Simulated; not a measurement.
Reaction (redistribution): `C=C[SiH](Cl)S[SiH2]Cl` + `C=C[Si](F)(Cl)Cl` → `C=C[SiH](Cl)C=C` + `F[Si](Cl)(Cl)S[SiH2]Cl`

Gas-phase electronic energies from the program, PBE0-D4/def2-TZVP geometries. CCSD(T)/CBS is the MP2 limit (def2-TZVPP, def2-QZVPP) plus CCSD(T) − MP2 in def2-TZVPP, frozen cores. Functionals use def2-TZVPP. Each species was taken in one conformer, which may not be the lowest.

| level | ΔE (kcal/mol) | difference from CCSD(T)/CBS |
| --- | --- | --- |
| PBE-D4 | 4.6 | 0.1 |
| r2SCAN-D4 | 4.7 | 0.2 |
| PBE0-D4 | 4.7 | 0.2 |
| ωB97M-V | 4.5 | 0.0 |
| PBE | 4.1 | -0.4 |
| r2SCAN | 4.6 | 0.1 |
| HF/def2-TZVPP | 4.0 | -0.5 |
| MP2/def2-TZVPP | 4.8 | 0.3 |
| SCS-MP2/def2-TZVPP | 4.5 | 0.0 |
| CCSD(T)/def2-TZVPP | 4.6 | 0.1 |
| HF/def2-QZVPP | 3.9 | -0.6 |
| MP2/def2-QZVPP | 4.7 | 0.2 |
| SCS-MP2/def2-QZVPP | 4.4 | -0.1 |
| HF/CBS(def2) | 3.9 | -0.6 |
| MP2/CBS(def2) | 4.6 | 0.1 |
| CCSD/CBS(def2) | 4.3 | -0.2 |
| CCSD(T)/CBS | 4.5 | 0 |

Largest T1 diagnostic among the species: 0.011.

The D4 term adds +0.7 kcal/mol with B3LYP and +0.5 kcal/mol with PBE0; it sums over pairs of atoms, weighted by their polarisabilities, and B3LYP, whose exchange is more repulsive, gets the larger term.

B3LYP here is the variant with VWN-RPA as its local correlation; programs differ in this.

CCSD(T)/CBS has its own doubt, a few kJ/mol and more with outer-core shells, so smaller differences from it don't rank the levels.

Wall times of runs on species here (9 to 13 atoms): PBE-D4/def2-TZVPP single point (4 runs), 2.3 to 9 s each on 2 to 4 threads, plus one NVIDIA H100 GPU for 3 of the runs; PBE0-D4/def2-TZVP vibrational analysis, 2 min on 4 threads. They ran on AMD EPYC 7R13 or Intel Xeon 6975P-C. The hosts and some GPUs were shared, so the times are rough. The program was a development build.
